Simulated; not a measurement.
Results at the PBE0-D4/def2-TZVP geometry: HOMO–LUMO gap (B3LYP/def2-TZVPP) 6.45 eV; LUMO energy (PBE0/def2-TZVPP) -1.02 eV; HOMO–LUMO gap (PBE0/def2-TZVPP) 6.90 eV.

Each molecule was computed in one conformer, which needn't be the lowest.

(1) Which molecule gave them?
A. `C[NH][AlH][F]`
B. `FC[NH][AlH2]`
C. `[AlH2][S][SiH3]`
D. `CSC(C)F`

Answers

(1) B. The others give `CSC(C)F`: 7.02, 0.80, 7.55; `C[NH][AlH][F]`: 6.39, -0.21, 6.84; `[AlH2][S][SiH3]`: 5.76, -1.58, 6.19.

B3LYP here is the variant with VWN-RPA as its local correlation; programs differ in this.

Wall times of runs on species here: PBE0-D4/def2-TZVP vibrational analysis (3 runs), 71 s to 2.2 min each. They ran on 2 threads of Arm Neoverse V2 or Intel Xeon at 2.8 GHz (where recorded). Some shared hosts; development build.
